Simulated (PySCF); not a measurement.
Species: C7H11FO.
Numbering: `[OH:1][CH2:2][C@@H:3]1[C@H:4]2[CH2:5][C@H:6]([CH2:7]2)[C@H:8]1[F:9]` (hydrogens: H10 on O1; H11, H12 on C2; H13 on C3; H14 on C4; H15, H16 on C5; H17 on C6; H18, H19 on C7; H20 on C8)

The same species was optimised twice, with GFN2-xTB and with PBE0-D3(BJ)/def2-SVP (PySCF), and the same property calculations (PySCF, gas phase) were run on both structures.

```csv
coordinate,GFN2-xTB,PBE0-D3(BJ)/def2-SVP,change
C2–C3 (Å),1.529,1.519,-0.010
C4–C7 (Å),1.539,1.548,+0.009
C6–C7 (Å),1.535,1.543,+0.008
C5–C6 (Å),1.538,1.545,+0.007
C4–C5 (Å),1.538,1.545,+0.007
C6–C8 (Å),1.529,1.524,-0.005
O1–C2 (Å),1.405,1.402,-0.003
C3–C4 (Å),1.534,1.536,+0.002
C8–F9 (Å),1.380,1.379,-0.001
C3–C8 (Å),1.547,1.547,0.000
C2–C3–C4 (°),115.4,116.6,+1.2
C2–C3–C8 (°),114.3,114.8,+0.5
C5–C4–C7 (°),86.5,86.0,-0.5
C3–C4–C5 (°),101.0,101.5,+0.5
C3–C4–C7 (°),102.5,102.0,-0.5
C5–C6–C7 (°),86.6,86.1,-0.5
C7–C6–C8 (°),100.8,101.2,+0.4
C6–C8–F9 (°),112.1,111.7,-0.4
O1–C2–C3–C4 (°),165,168,+3
```

Rotational constants: A = 2505, B = 1477, C = 1135 MHz (GFN2-xTB) against A = 2511, B = 1468, C = 1130 MHz (PBE0-D3(BJ)/def2-SVP). Point groups within 0.08 Å: C1 and C1.

On the GFN2-xTB structure: HOMO (eV) -7.82 [PBE0/pcSseg-1]; LUMO (eV) 1.36 [PBE0/pcSseg-1]; dipole (D) 2.13 [PBE0/pcSseg-1]; GIAO shielding of O1 (ppm) 299.0 [PBE0/pcSseg-1]; GIAO shielding of C2 (ppm) 118.9 [PBE0/pcSseg-1]; GIAO shielding of C3 (ppm) 130.0 [PBE0/pcSseg-1]; GIAO shielding of C4 (ppm) 146.1 [PBE0/pcSseg-1]; GIAO shielding of C5 (ppm) 147.8 [PBE0/pcSseg-1]; GIAO shielding of C6 (ppm) 140.3 [PBE0/pcSseg-1]; GIAO shielding of C7 (ppm) 151.1 [PBE0/pcSseg-1]; GIAO shielding of C8 (ppm) 88.5 [PBE0/pcSseg-1].

Q: What do these properties become on the PBE0-D3(BJ)/def2-SVP structure?

A: 
| property | level | on GFN2-xTB | on PBE0-D3(BJ)/def2-SVP | change |
| --- | --- | --- | --- | --- |
| HOMO (eV) | PBE0/pcSseg-1 | -7.82 | -7.87 | -0.05 |
| LUMO (eV) | PBE0/pcSseg-1 | 1.36 | 1.33 | -0.03 |
| dipole (D) | PBE0/pcSseg-1 | 2.13 | 2.15 | +0.02 |
| energy, GFN2-xTB geometry as zero (kcal/mol) | PBE0/pcSseg-1 | 0.0 | -0.5 | -0.5 |
| GIAO shielding of O1 (ppm) | PBE0/pcSseg-1 | 299.0 | 298.5 | -0.5 |
| GIAO shielding of C2 (ppm) | PBE0/pcSseg-1 | 118.9 | 118.9 | 0.0 |
| GIAO shielding of C3 (ppm) | PBE0/pcSseg-1 | 130.0 | 129.0 | -1.0 |
| GIAO shielding of C4 (ppm) | PBE0/pcSseg-1 | 146.1 | 143.8 | -2.3 |
| GIAO shielding of C5 (ppm) | PBE0/pcSseg-1 | 147.8 | 144.9 | -2.9 |
| GIAO shielding of C6 (ppm) | PBE0/pcSseg-1 | 140.3 | 138.2 | -2.1 |
| GIAO shielding of C7 (ppm) | PBE0/pcSseg-1 | 151.1 | 147.6 | -3.5 |
| GIAO shielding of C8 (ppm) | PBE0/pcSseg-1 | 88.5 | 88.5 | 0.0 |

The heavy atoms differ by 0.018 Å rms after alignment. Among bonds between heavy atoms C2–C3 and C4–C7 change most and about equally (-0.010 to +0.009 Å). Changes are differences of the printed values. Neither structure is proved a minimum here.

Wall time of the runs with 20 atoms in the input: PBE0/pcSseg-1 NMR shielding (2 runs), 38 to 57 s each; PBE0-D3(BJ)/def2-SVP geometry optimisation, 1.7 min. They ran on one thread (processor not recorded). Each time covers all that its run computed.
